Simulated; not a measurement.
Geometry optimisation, UKS PBE/def2-SVP.

Input:

```yaml
crystal:
  periodic: [false, false, false]
  atoms:
    - { symbol: Ge, position_ang: [0.022631, 0.038514, -0.158951] }
    - { symbol: H, position_ang: [-0.013028, -0.022516, 1.390007] }
    - { symbol: Cl, position_ang: [2.039861, 0.010788, -0.91536] }
    - { symbol: Cl, position_ang: [-1.009583, 1.771543, -0.916108] }
    - { symbol: F, position_ang: [-0.78813, -1.366086, -0.809185] }
    - { symbol: C, position_ang: [0.000837, 0.001377, 3.698344] }
    - { symbol: H, position_ang: [-0.590125, -0.91908, 3.818522] }
    - { symbol: H, position_ang: [1.095201, -0.049325, 3.803171] }
    - { symbol: H, position_ang: [-0.500964, 0.975286, 3.803059] }
magnetization:
  spin_polarized: true
  initial_magnetization: 1
basis:
  gaussian: { orbitals: def2-SVP }
hamiltonian:
  xc: pbe
relax:
  f_tol: 0.03
  max_steps: 50
output:
  orbitals: {}
```

Launched with:

```bash
$ dft run input.yaml --threads 4 --pin off --max-ram 5120MiB --backend cpu --events-out ev --progress --plain --runs-dir out
```

Question: Where does it end, and by what steps?

Answer: It converged. After 11 steps the energy has fallen by 1.303 eV; H2 moved furthest, 1.07 Å. Parted: Ge1–H2 (1.55 → 2.93 Å). Joined: H2–C6 (2.31 → 1.11 Å).

```json
{"step": "0", "energy less start (eV)": "0.0000", "largest force component (eV/Å)": "0.178", "accepted": "yes"}
{"step": "1", "energy less start (eV)": "-0.0092", "largest force component (eV/Å)": "0.267", "accepted": "yes"}
{"step": "2", "energy less start (eV)": "-0.0303", "largest force component (eV/Å)": "0.412", "accepted": "yes"}
{"step": "3", "energy less start (eV)": "-0.1717", "largest force component (eV/Å)": "1.205", "accepted": "yes"}
{"step": "4", "energy less start (eV)": "-0.6857", "largest force component (eV/Å)": "2.549", "accepted": "yes"}
{"step": "5", "energy less start (eV)": "-0.9414", "largest force component (eV/Å)": "4.810", "accepted": "yes"}
{"step": "6", "energy less start (eV)": "-1.2337", "largest force component (eV/Å)": "0.333", "accepted": "yes"}
{"step": "7", "energy less start (eV)": "-1.2892", "largest force component (eV/Å)": "0.262", "accepted": "yes"}
{"step": "8", "energy less start (eV)": "-1.2956", "largest force component (eV/Å)": "0.443", "accepted": "yes"}
{"step": "9", "energy less start (eV)": "-1.3016", "largest force component (eV/Å)": "0.137", "accepted": "yes"}
{"step": "10", "energy less start (eV)": "-1.3026", "largest force component (eV/Å)": "0.044", "accepted": "yes"}
{"step": "11", "energy less start (eV)": "-1.3031", "largest force component (eV/Å)": "0.028", "accepted": "yes"}
```

```xyz
9
Properties=species:S:1:pos:R:3
Ge 0.064 0.111 -0.471
H -0.009 -0.015 2.458
Cl 2.085 0.010 -1.313
Cl -1.032 1.810 -1.314
F -0.775 -1.343 -1.005
C -0.017 -0.029 3.568
H -0.584 -0.915 3.913
H 1.024 -0.083 3.938
H -0.499 0.894 3.940
```

Whether the end is a true minimum wasn't checked by a vibrational analysis.

Time of the run: 26 s on 4 threads of Arm Neoverse V2 (shared host), peak memory 0.18 GiB.
